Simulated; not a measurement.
Md III, 99 electrons, occupied as [Rn] 5f10 7s1 7p2 (not the ground configuration). All-electron calculation, scalar-relativistic Kohn-Sham, r2SCAN, spin-polarised, spherical densities, finite nucleus; open shells are filled with parallel spins first (spin-orbit coupling, left out, can overturn this in heavy ions); meta-GGA in the generalised Kohn-Sham scheme; Fermi nuclear charge, rms radius 5.89 fm (estimated from 0.836 A^(1/3) + 0.57 fm). Program: a radial shooting solver on a logarithmic mesh with Libxc functionals.

Normalised radial functions P(r) = r R(r), r in bohr:

r	7s up	7p up
0.001289	0.0433	0.0021
0.002067	0.0534	0.0043
0.00334	0.0608	0.0089
0.005355	0.0591	0.0176
0.008654	0.0380	0.0334
0.01387	-0.0094	0.0560
0.02224	-0.0700	0.0761
0.03594	-0.0835	0.0615
0.05763	0.0193	-0.0216
0.09313	0.1258	-0.1052
0.1493	-0.0382	0.0032
0.2413	-0.1499	0.1445
0.3868	0.1975	-0.1034
0.6202	0.0176	-0.1373
1.002	-0.3619	0.2979
1.607	0.2391	0.1027
2.597	0.7167	-0.5510
4.163	0.3507	-0.5216
6.728	0.0329	-0.1029
10.79	0.0003	-0.0032

7s up: eigenvalue -24.105 eV, 6 radial nodes at r = 0.0128, 0.0541, 0.140, 0.303, 0.629, 1.40 bohr, <r> = 2.82 bohr, 90 % of the charge inside 3.98 bohr. 7p up: eigenvalue -15.955 eV, 5 radial nodes at r = 0.0524, 0.148, 0.335, 0.724, 1.73 bohr, <r> = 3.48 bohr, 90 % of the charge inside 4.90 bohr.

Cost: the calculation behind this needed 0.4 s of wall time on one thread (processor not recorded).
